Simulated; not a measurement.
Calculated with an electronic-structure code (gas phase, PBE0-D4/def2-TZVP geometries, no zero-point term in ΔE). CCSD(T)/CBS is the MP2 limit (def2-TZVPP, def2-QZVPP) plus CCSD(T) − MP2 in def2-TZVPP, frozen cores. Functionals use def2-TZVPP. def2 core potentials past Kr. For I outer-core shells are correlated without core-valence functions, which leaves a few kJ/mol of doubt a bond. One conformer a species, not always the lowest.

Reaction (redistribution): `B[Si](F)(F)F` + `[AlH2][CH2]CI` → `BCCI` + `F[Si](F)(F)[AlH2]`

`B[Si](F)(F)F`:

Cartesian coordinates in Å:
```
B 0.782 -0.401 -0.852
Si -0.509 0.267 0.527
F 0.249 0.512 1.895
F -1.220 1.628 0.149
F -1.665 -0.779 0.797
H 1.243 -1.495 -0.737
H 1.118 0.268 -1.779
```

`[AlH2][CH2]CI`:

```xyz
10

Al   -1.270   -1.134   -0.552
C     0.464   -0.226   -0.315
C     0.430    0.936    0.633
I     2.353    1.923    0.875
H    -2.555   -0.622    0.228
H    -1.351   -2.380   -1.530
H     1.188   -0.981    0.012
H     0.808    0.087   -1.309
H    -0.226    1.741    0.308
H     0.161    0.657    1.650
```

`BCCI`:

Cartesian coordinates in Å:
```
B 0.965 1.083 -0.555
C -0.355 0.322 -0.238
C -0.202 -0.950 0.559
I -2.080 -1.930 0.952
H 0.909 2.098 -1.187
H 2.035 0.687 -0.189
H -0.866 0.134 -1.193
H -1.028 1.029 0.268
H 0.228 -0.776 1.543
H 0.394 -1.697 0.040
```

`F[Si](F)(F)[AlH2]`:

```xyz
7

F     0.514    0.598    2.063
Si    0.598   -0.304    0.759
F     0.250   -1.782    1.227
F     2.129   -0.318    0.335
Al   -0.864    0.452   -1.078
H    -1.778    1.727   -0.879
H    -0.849   -0.372   -2.428
```

```
             level  ΔE (kcal/mol)  difference from CCSD(T)/CBS
            PBE-D4           -8.1                         -1.8
           ωB97X-V           -7.1                         -0.8
           ωB97M-V           -6.4                         -0.1
               PBE           -8.2                         -1.9
            r2SCAN           -6.5                         -0.2
     HF/def2-TZVPP           -6.2                          0.1
SCS-MP2/def2-TZVPP           -5.6                          0.7
     HF/def2-QZVPP           -6.3                          0.0
SCS-MP2/def2-QZVPP           -5.8                          0.5
     MP2/CBS(def2)           -5.8                          0.5
       CCSD(T)/CBS           -6.3                            0
```

Largest T1 diagnostic among the species: 0.012.

CCSD(T)/CBS has its own doubt, a few kJ/mol and more with outer-core shells, so smaller differences from it don't rank the levels.

Wall times of runs on species here (7 to 10 atoms): PBE-D4/def2-TZVPP single point (4 runs), 2.1 to 3.2 s each on 2 to 4 threads; wB97X-V/def2-TZVPP single point (4 runs), 7 to 11 s each on 2 to 4 threads; B97M-V/def2-TZVPP single point (2 runs), 7 to 10 s each on 2 threads; MP2/def2-QZVPP single point (4 runs), 14 to 21 s each on 2 to 4 threads; PBE0-D4/def2-TZVP relaxation (4 runs), 19 to 44 s each on 2 to 4 threads; CCSD(T)/def2-TZVPP single point (4 runs), 70 s to 3 min each on 2 to 4 threads. The processor was Arm Neoverse V1 (where recorded). Some hosts were shared, and the program was a development build.
